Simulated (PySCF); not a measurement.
## Structure elucidation problem

The spectra below were simulated for a compound C10H7OP.

¹H NMR (400 MHz, computed): δ 10.86 (m, 1H), 10.76 (m, 1H), 9.24 (m, 1H), 8.73 (m, 1H), 8.31 (d, 1H), 8.25 (m, 1H), 8.08 (m, 1H).

¹³C{¹H} NMR (computed): δ 200.2 (CH), 175.8 (C), 152.8 (CH), 145.1 (CH), 139.8 (C), 137.9 (C), 137.3 (CH), 136.7 (CH), 134.5 (CH), 132.3 (CH).

[PySCF 2.14.0 with density-fitted response routines: GFN2-xTB structure; GIAO PBE0/pcSseg-1 shieldings; no relativistic terms; one computed conformer; gas phase]

δ = σ(ref) − σ, references computed at the same level: ¹H (σref 31.72) and ¹³C (σref 186.93) vs TMS.

Choose the structure that fits.
A. O=Cc1pccc2ccccc12
B. O=Cc1cpc2ccccc2c1
C. O=Cc1ccpc2ccccc12

## Answers

A. 

- 10 carbon signals for 10 carbons: no two carbons are equivalent.
- Carbon types of the structure: 3 × C, 7 × CH, which accounts for all hydrogens.
- δC 200.2: aldehyde carbonyl carbon; the double bond to the heteroatom, with no lone-pair donor beside it, deshields it most.
- δC 175.8: substituted aromatic carbon.
- δC 152.8, 145.1, 137.3, 136.7, 134.5, 132.3: aromatic CH.
- δH 10.86: hydrogen on an aldehyde carbonyl carbon; the formyl region, downfield of aromatic protons.
- δH 10.76, 9.24, 8.73, 8.31, 8.25, 8.08: hydrogen on an aromatic CH; it sits in the deshielding region of the aromatic ring current.

The others: O=Cc1cpc2ccccc2c1 has carbons computed at 197.7, 172.4, 163.7, 141.4, 140.8, 139.8, 138.4, 138.1, 135.2, 132.6; O=Cc1ccpc2ccccc12 has carbons computed at 200.2, 167.7, 162.1, 147.0, 140.3, 138.8, 135.8, 135.0, 133.5, 130.7.

Splittings by ³¹P in the carbon and heteronuclear signals aren't shown, as no couplings were computed. Shifts are as computed. Against solution values, carbons near 30 ppm lie about +3 ppm off and those near 130 ppm about +5 ppm. Of 1211 compounds with measured shifts, 218 miss one by over three times the rms of a fit or turn the order of signals round; such compounds aren't used in these exercises. Multiplicities follow the n + 1 count of equivalent neighbours, as no J values were calculated; m marks all less simple cases, F and P coupling included.

Cost: 3 timed runs behind this (PBE0/pcSseg-1 NMR shielding; inputs of 19 atoms) took 70 to 77 s of wall time each, on one thread of Arm Neoverse V1 or Arm Neoverse V2 (where recorded). Some hosts were shared, so the times are rough.
